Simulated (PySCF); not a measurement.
CH10FNSi3, SMILES C[SiH2][Si@@H](N)[SiH2]F. Atoms are numbered in the order given.

```xyz
16

C      2.9760     0.9412     0.0055
Si     1.7775     0.0206     1.1523
Si    -0.0445    -0.8252    -0.0771
N     -1.0438    -1.8163     0.9746
Si    -1.3720     0.9820    -0.7741
F     -2.7301     0.4334    -1.5391
H      3.3497     0.2676    -0.7914
H      3.8473     1.3277     0.5712
H      2.4719     1.8007    -0.4808
H      2.4815    -1.1264     1.8380
H      1.2682     0.9423     2.2318
H      0.5207    -1.4870    -1.3258
H     -1.9404    -2.1395     0.5981
H     -0.5871    -2.5846     1.4752
H     -1.8204     1.8120     0.3994
H     -0.6231     1.8709    -1.7344
```

The structure is a stationary point at PBE-D3(BJ)/def2-SVP. The structure was generated by enumeration; whether it is a known compound was not checked. Other conformers were not sampled.

Method: PBE/def2-TZVP in PySCF.

ESP charges are fitted to the potential on shells at 1.4 to 2.0 van der Waals radii. Atomic charges (e):

```
atom    IAO  Mulliken  ESP fit  meta-Löwdin
----  -----  --------  -------  -----------
C1    -0.70     -0.47    -0.75        -0.57
Si2    0.43      0.08     0.42         0.33
Si3    0.42      0.20     0.27         0.34
N4    -0.82     -0.59    -0.97        -0.70
Si5    0.75      0.36     0.41         0.64
F6    -0.52     -0.31    -0.25        -0.49
H7     0.16      0.14     0.19         0.13
H8     0.16      0.14     0.21         0.13
H9     0.16      0.14     0.19         0.13
H10   -0.10     -0.03    -0.10        -0.07
H11   -0.10     -0.01    -0.11        -0.07
H12   -0.13     -0.05    -0.11        -0.10
H13    0.27      0.24     0.40         0.23
H14    0.26      0.23     0.38         0.23
H15   -0.12     -0.03    -0.08        -0.09
H16   -0.12     -0.04    -0.10        -0.09
```

Problem. Give the Mayer and Wiberg (Löwdin basis) orders of the bonds. (An estimate is asked for; the answer gives what the named calculation found.)

Solution. 
| bond | Mayer | Wiberg |
|---|---|---|
| C1–Si2 | 1.00 | 1.26 |
| Si2–Si3 | 0.94 | 1.06 |
| Si3–N4 | 1.14 | 1.53 |
| Si3–Si5 | 0.94 | 1.08 |
| Si5–F6 | 1.07 | 1.69 |
| C1–H7 | 0.94 | 0.90 |
| C1–H8 | 0.94 | 0.90 |
| C1–H9 | 0.95 | 0.90 |
| Si2–H10 | 0.93 | 0.91 |
| Si2–H11 | 0.93 | 0.92 |
| Si3–H12 | 0.86 | 0.89 |
| N4–H13 | 0.91 | 0.95 |
| N4–H14 | 0.91 | 0.95 |
| Si5–H15 | 0.91 | 0.94 |
| Si5–H16 | 0.91 | 0.94 |
